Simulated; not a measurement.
Values are calculated unless marked as measured or tabulated.
Ionisation of neutral berkelium, [Rn] 5f9 7s2, to Bk+, [Rn] 5f9 7s1, under several functionals. Scalar-relativistic Kohn-Sham, spin-unpolarised, spherical densities, point nucleus; a radial shooting solver on a logarithmic mesh with Libxc functionals.

AM05: E(Bk) (hartree) -32062.6718; Exc (hartree) -505.6201; IE (eV) 6.489; -e(HOMO) (eV) 3.596; <r> HOMO (bohr) 1.249; IE error (eV) +0.291
exchange-only LDA: E(Bk) (hartree) -32051.3920; Exc (hartree) -494.2262; IE (eV) 5.888; -e(HOMO) (eV) 2.474; <r> HOMO (bohr) 1.260; IE error (eV) -0.310
BLYP: E(Bk) (hartree) -32078.8050; Exc (hartree) -521.5036; IE (eV) 6.511; -e(HOMO) (eV) 3.339; <r> HOMO (bohr) 1.253; IE error (eV) +0.313

NIST Atomic Spectra Database: 6.198 eV (measured). Closest: AM05. The Delta-SCF values span 0.62 eV, the total energies 27.41 hartree. The highest occupied level is 5f. Spin polarisation and multiplet splitting are left out, so open shells lie too high by an amount that depends on their filling. Spin-orbit splitting is averaged out at the scalar-relativistic level.

Beside tabulated values, note that spin-unpolarised runs miss the spin-polarisation part of the exchange energy of open shells, and scalar-relativistic runs lack spin-orbit coupling.

Time and hardware: 6 timed runs behind this took 0.19 to 0.21 s of wall time each (median 0.2 s), on one thread (processor not recorded).
